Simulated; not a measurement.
`CO[Si](N)(F)[SiH3]` + `[OH][GaH][SH]` → `[SiH3][O][GaH][SH]` + `CO[SiH](N)F`  (cleavage of the Si–Si bond)

Gas-phase electronic energies from the program, PBE0-D4/def2-TZVP geometries. CCSD(T)/CBS adds triple-zeta CCSD(T) − MP2 to the extrapolated MP2 energy (def2 sets, frozen cores). Functionals use def2-TZVPP. For Ga outer-core shells are correlated without core-valence functions, which leaves a few kJ/mol of doubt a bond. Scalar relativity is left out up to krypton. One conformer a species, not always the lowest.

`CO[Si](N)(F)[SiH3]`:

Z-matrix (Å, degrees):
```
C
O 1 1.414
H 1 1.094 2 111.5
H 1 1.091 2 108.3 3 120.0
H 1 1.093 2 110.3 3 -121.1
Si 2 1.627 1 126.0 3 34.7
F 6 1.603 2 111.5 1 65.4
N 6 1.705 2 110.7 1 -49.0
Si 6 2.335 2 104.8 1 -176.8
H 8 1.006 6 121.8 2 -61.5
H 8 1.007 6 120.5 2 147.3
H 9 1.489 6 109.3 2 66.3
H 9 1.487 6 112.0 2 -54.3
H 9 1.489 6 109.9 2 -175.3
```

`[OH][GaH][SH]`:

```xyz
6

O     1.400    0.057   -0.082
Ga   -0.339    0.084   -0.486
S    -1.614   -0.288    1.252
H     1.979    0.217   -0.830
H    -0.872    0.345   -1.923
H    -0.554   -0.415    2.070
```

`[SiH3][O][GaH][SH]`:

Cartesian coordinates in Å:
```
Si -0.935 -0.638 1.023
O -0.384 -0.745 -0.506
Ga 0.740 0.088 -1.607
S 1.797 1.832 -0.803
H -0.602 -1.877 1.773
H -0.318 0.519 1.741
H -2.409 -0.447 1.022
H 0.901 -0.461 -3.045
H 1.211 1.728 0.403
```

`CO[SiH](N)F`:

Z-matrix (Å, degrees):
```
C
O 1 1.411
H 1 1.091 2 108.1
H 1 1.094 2 111.6 3 -119.6
H 1 1.095 2 111.1 3 118.9
Si 2 1.626 1 125.0 3 170.1
F 6 1.604 2 106.8 1 -41.8
N 6 1.685 2 106.6 1 -164.8
H 6 1.478 2 114.6 1 73.5
H 8 1.005 6 122.1 2 -160.8
H 8 1.006 6 122.4 2 38.9
```

```tsv
level	ΔE (kcal/mol)
PBE0-D4	-22.5
B2PLYP	-27.8
PBE0	-22.7
HF/def2-QZVPP	-34.5
```

Problem. What does CCSD(T)/CBS give? (Estimate.)

Solution. The program gave: -26.8 kcal/mol. The listed levels differ from it by 4.3, -1.0, 4.1, -7.7 kcal/mol.

Largest T1 diagnostic among the species: 0.014.

From PBE to PBE0 (25 % exact exchange), in def2-TZVPP and without D4, ΔE moves by −2.8 kcal/mol. In def2-TZVPP, CCSD(T) changes the Hartree–Fock value by +6.8 kcal/mol (the triples alone add +0.9 kcal/mol) and MP2 changes it by +5.0 kcal/mol.

CCSD(T)/CBS has its own doubt, a few kJ/mol and more with outer-core shells, so smaller differences from it don't rank the levels.

Wall-clock times of runs on species here (6 to 14 atoms): PBE0-D4/def2-TZVPP single point (4 runs), 1.5 to 4.5 s each on 2 to 4 threads, plus one NVIDIA H100 GPU for one of the runs; CCSD(T)/def2-TZVPP single point (4 runs), 8 to 45 s each on 2 to 4 threads, plus one NVIDIA H100 GPU for 2 of the runs; CCSD(T)/def2-QZVPP single point, 21 s on one NVIDIA H100 GPU, with 2 threads; PBE0-D4/def2-TZVP vibrational analysis (3 runs), 51 to 87 s each on 2 to 4 threads, plus one NVIDIA H100 GPU for one of the runs. The processor was AMD EPYC 7R13 (where recorded). Some hosts and some GPUs were shared, and the program was a development build.
